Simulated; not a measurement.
Cost and difference from CCSD(T) for [BH(OH)]+ (multiplicity 1, 74 basis functions): one start relaxed (with any descent from a saddle) and its vibrations computed at each level with the program in def2-TZVP; correlated levels with the program's default frozen cores. Costs are ratios of processor time on one shared machine, given to one figure, and levels within a factor of 2 count as equal; they include the program's searches for a lower electronic state, finite-difference vibrations and, for the cheapest levels, a share of start-up time. The cheapest run took about 7 core-seconds; the ratios of the correlated levels grow steeply with the size of the molecule.

End geometry at CCSD(T) (restricted):

```xyz
4

B      0.5569     0.0000    -0.0369
H      1.7287     0.0000    -0.1152
O     -0.6592     0.0000     0.0446
H     -1.6265     0.0000     0.1074
```
Charge +1, spin multiplicity 1.

| level | relative cost | geometry steps | largest bond-length difference (Å) | mean absolute wavenumber difference, modes matched by rank (cm⁻¹) |
|---|---|---|---|---|
| HF | 1 | 9 | 0.019 | 95 |
| MP2 | 4 | 9 | 0.003 | 17 |
| r2SCAN0 | 4 | 9 | 0.010 | 24 |
| CCSD(T) | 20 | 9 | zero by definition | zero by definition |

CCSD(T) costs about 20 times the cheapest level here. Below it, the mean wavenumber difference runs from 17 cm⁻¹ (MP2) to 95 cm⁻¹ (HF).

CCSD(T) is a level with limits of its own, so these are differences from it and not errors.
